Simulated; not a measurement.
Neutral americium, [Rn] 5f7 7s2. All-electron calculation, non-relativistic Kohn-Sham, LDA (Slater exchange, Perdew-Wang correlation), spin-polarised, spherical densities, point nucleus. Program: a radial shooting solver on a logarithmic mesh with Libxc functionals. Every spin shell is full or empty, so the densities are truly spherical. Functionals are evaluated on that one density, not self-consistently. Rank these orbital-free kinetic functionals by their error against the exact value of the orbitals, and give that value: Thomas-Fermi, von Weizsacker, TF + vW, TF + vW/9, LC94, LKT, DePristo-Kress, Ernzerhof.

Answer. Exact: 27682.5 hartree. From best to worst, with 100 (|E| - |E exact|)/|E exact| (equal figures are ties): LC94 +0.04, DePristo-Kress -0.19, Ernzerhof -0.45, TF + vW/9 -0.64, Thomas-Fermi -4.35, LKT +14.92, TF + vW +29.04, von Weizsacker -66.61.

The calculation behind this needed 0.32 s (wall time) on one thread (processor not recorded).
